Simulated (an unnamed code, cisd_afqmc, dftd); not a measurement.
Species: C$_{2}$HF$_{3}$O$_{2}$, charge 0, singlet. C2HF3O2 (SMILES OC(=O)C(F)(F)F).
B3LYP-D3(BJ)/def2-TZVP minimum from the unnamed code:
```
C
O 1 1.1930
O 1 1.3354 2 126.52
H 3 0.9710 1 108.10 2 0.00
C 1 1.5500 2 123.61 3 -180.00
F 5 1.3285 1 110.41 2 0.00
F 5 1.3413 6 108.64 1 -121.17
F 5 1.3413 6 108.64 7 -117.65
```
Charge 0, spin multiplicity 1.

Property: enthalpy of formation at 298 K (by atomisation, with harmonic B3LYP-D3(BJ) thermal terms and the atoms' measured values of the G2/97 table; no spin-orbit terms), in kJ/mol. UHF or UKS for unpaired electrons; spin-orbit terms are left out. Cores are frozen in correlated methods. Rows without X2C or -DK are non-relativistic. AFQMC is phaseless with a CISD trial state; ± is one standard error, without the phaseless bias. Outlying blocks are dropped, and bars are widened where a walk drifts. Over all cases where full CI ran beside it in this data, AFQMC minus full CI had a median of +0.1 mEh and passed +0.4 mEh in a tenth of the cases. CBS(X,Y): correlation extrapolated as X^-3, Hartree-Fock from the larger set (Q,5: extrapolated as (X+1)exp(-9√X)). A bracket is a step between two methods taken in the basis named. The functionals are non-relativistic, so their misses hold any scalar relativity. Double hybrids freeze cores in their MP2 part. '+ core + X2C': CCSD(T) terms for core correlation (cc-pwCVTZ) and scalar relativity (cc-pVTZ-DK). For partners of very few electrons the exact lower level stands in for a higher one.

Measured: -246.5 kcal/mol, -1031.4 kJ/mol (CRC Handbook, as tabulated in the package chemicals); atomic spin-orbit terms, which the calculations lack, would raise the computed values.

```csv
level,program,enthalpy of formation at 298 K (kJ/mol),error against that value
PBE0-D4/def2-TZVPD,unnamed code + dftd4,-1049.6,-18.2
r2SCANh/def2-TZVPD,unnamed code,-1000.6,30.8
B2PLYP-D3(BJ)/def2-TZVPD,unnamed code + dftd3,-994.9,36.5
B2GP-PLYP-D3(BJ)/def2-TZVPD,unnamed code + dftd3,-979.7,51.7
B2GP-PLYP/def2-TZVPD,unnamed code,-972.9,58.5
"CCSD/CBS(cc-pVQZ,cc-pV5Z)",unnamed code,-921.8,109.6
CCSD(T)/cc-pVDZ,unnamed code,-705.2,326.2
AFQMC/CISD/cc-pVTZ,cisd_afqmc,-921.1 ± 1.9,110.3
"CCSD(T)/CBS(cc-pVTZ,cc-pVQZ) + [AFQMC/CISD - CCSD(T)]/cc-pVTZ + core + X2C",unnamed code + cisd_afqmc,-1038.2 ± 1.9,-6.8
"CCSD(T)/CBS(cc-pVQZ,cc-pV5Z) + [AFQMC/CISD - CCSD(T)]/cc-pVTZ + core + X2C",unnamed code + cisd_afqmc,-1038.1 ± 1.9,-6.7
```
